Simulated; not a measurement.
All-electron atom: Mo11+ in [Ar] 3d10 4s2 4p1. All-electron calculation, Dirac Kohn-Sham, PBEsol, spin-unpolarised, spherical densities, finite nucleus; open shells fill j = l - 1/2 first; Fermi nuclear charge, rms radius 4.4091 fm. Program: a radial shooting solver on a logarithmic mesh with Libxc functionals.

X-ray form factor f0, the Fourier transform of the density (f0(0) = 31):

sin(theta)/lambda (1/angstrom),f0 (electrons)
0.05,30.867
0.1,30.475
0.15,29.848
0.2,29.021
0.25,28.036
0.3,26.939
0.4,24.575
0.5,22.196
0.6,19.951
0.8,16.019
1,12.815
1.25,9.802
1.5,7.813
2,5.828

Timing: the run behind this took 0.1 s of wall time on one thread of Arm Neoverse V2. The host was shared with other jobs.
